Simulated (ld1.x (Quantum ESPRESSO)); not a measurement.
# Pseudopotential generation for praseodymium (Pr): PAW, PW91, scalar-relativistic.

ld1.x (Quantum ESPRESSO) 7.5 input, shortened:

```
&input
   title='Pr', zed=59., rel=1, dft='PW91', iswitch=3,
   config='[Xe] 4f3 5d0 6s1.5 6p0.5'
 /
 &inputp
   pseudotype=3, lpaw=.true., tm=.true., lloc=-1, rcloc=2.24,
   nlcc=.true., new_core_ps=.true., rcore=0.85,
   which_augfun='PSQ', rmatch_augfun_nc=.true.
 /
8
5S  1  0   2.00   0.00  1.95  2.60  0.0
6S  2  0   1.50   0.00  1.95  2.60  0.0
5P  2  1   6.00   0.00  2.85  3.10  0.0
6P  3  1   0.50   0.00  2.85  3.10  0.0
5D  3  2   0.00   0.00  2.50  3.40  0.0
5D  3  2   0.00   3.10  2.50  3.40  0.0
4F  4  3   3.00   0.00  1.55  1.90  0.0
4F  4  3   0.00   1.55  1.55  1.90  0.0
 &test
   configts(1)='4f3 5s2 5p6 5d0 6s1.5 6p0.5'
 /
```

**Question.** Is the overlap operator S = 1 + Σ q|β⟩⟨β| positive definite (Bessel basis up to 400 Ry)?

**Answer.** No: its lowest eigenvalue is -0.261, in the p channel, so the generalised eigenproblem breaks down once the basis is large enough.

Its largest configuration-test error is -5.3 meV (4f3 5s2 5p6 5d0 6s0 6p0). Test run stopped at test 6 of 7 (negative rho).

The ghost test of this file was not conclusive. Its overlap operator is not positive definite in a basis up to 400 Ry (lowest eigenvalue p -0.26), so the file is unfit for use: the generalised eigenproblem breaks down once the basis is large enough, and its test numbers describe a broken file.

Run time: the calculation behind this needed 3.7 s on one thread (processor not recorded).
